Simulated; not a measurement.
`FC(F)(F)CC(F)(F)F` + `[OH][In]([F])[F]` → `[F][In]([F])[O]CC(F)(F)F` + `FC(F)F` at 600 K and 1 bar (substitution at a C–C bond).

Calculated with an electronic-structure code (gas phase, PBE0-D4/def2-TZVP geometries, no zero-point term in ΔE). CCSD(T)/CBS is the MP2 limit (def2-TZVPP, def2-QZVPP) plus CCSD(T) − MP2 in def2-TZVPP, frozen cores. This one scheme is used for every species. def2 core potentials past Kr. For In outer-core shells are correlated without core-valence functions, which leaves a few kJ/mol of doubt a bond. One conformer a species, not always the lowest. Close contacts that the SMILES don't draw, and that count in the energies: F···In 2.52 Å in `[F][In]([F])[O]CC(F)(F)F`.

| species | CCSD(T)/CBS energy (Eh) | H − E (kJ/mol) | S (J/(mol·K)) |
| --- | --- | --- | --- |
| `FC(F)(F)CC(F)(F)F` | -714.13113 | 224.5 | 482.7 |
| `[OH][In]([F])[F]` | -465.24461 | 87.7 | 392.5 |
| `[F][In]([F])[O]CC(F)(F)F` | -841.32974 | 215.2 | 561.5 |
| `FC(F)F` | -338.02896 | 97.7 | 303.2 |

H − E and S are ideal-gas, rigid-rotor, harmonic terms from PBE0-D4/def2-TZVP, for one conformer and one mirror image of each species. 1 Eh = 2625.50 kJ/mol, R = 8.31446 J/(mol·K).

Question: By hand: ΔE, ΔH, ΔS and ΔG.

Answer: ΔE = (-841.32974) + (-338.02896) − (-714.13113) − (-465.24461) = 0.01704 Eh = 44.7 kJ/mol. Δ(H − E) = 215.2 + 97.7 − 224.5 − 87.7 = 0.7, so ΔH = 45.4 kJ/mol. ΔS = 561.5 + 303.2 − 482.7 − 392.5 = -10.5 J/(mol·K). ΔG = 45.4 − 600 × (-10.5)/1000 = 51.7 kJ/mol.

Question: By hand: the equilibrium constant, and the temperature at which ΔG would vanish if ΔH and ΔS stayed fixed.

Answer: log₁₀ K = −ΔG/(RT ln 10) = -4.5. ΔH and −TΔS have one sign here, so there is no such temperature.

The number of gas molecules stays the same, so ΔS is small and ΔH decides. A doubt of 5 kJ/mol in ΔE shifts log₁₀ K by 0.4 here. Other conformers and mirror images would add mixing entropy, several J/(mol·K) or more a flexible species. Modes under 60 cm⁻¹, often nearly free rotors, make the harmonic entropy too high. These are equilibria of isolated gas molecules and say nothing of rates. Largest T1 diagnostic: 0.018 (customary marks: 0.02 for closed shells, 0.045 for open ones).

ΔS is within the doubt of such terms, so its sign, and with it that verdict, could turn.

Wall times of runs on species here (5 to 11 atoms): PBE0-D4/def2-TZVPP single point (4 runs), 0.65 to 7.5 s each on 2 to 4 threads, plus one NVIDIA H100 GPU for 2 of the runs; PBE0-D4/def2-TZVP relaxation (4 runs), 3.8 to 37 s each on 2 to 4 threads, plus one NVIDIA H100 GPU for 2 of the runs; CCSD(T)/def2-TZVPP single point (4 runs), 4.3 to 34 s each on 2 to 4 threads, plus one NVIDIA H100 GPU for 2 of the runs; PBE0-D4/def2-TZVP vibrational analysis (4 runs), 11 s to 2.5 min each on 2 to 4 threads, plus one NVIDIA H100 GPU for 2 of the runs. They ran on various AMD EPYC and Arm Neoverse processors. The hosts and some GPUs were shared, so the times are rough. The program was a development build.
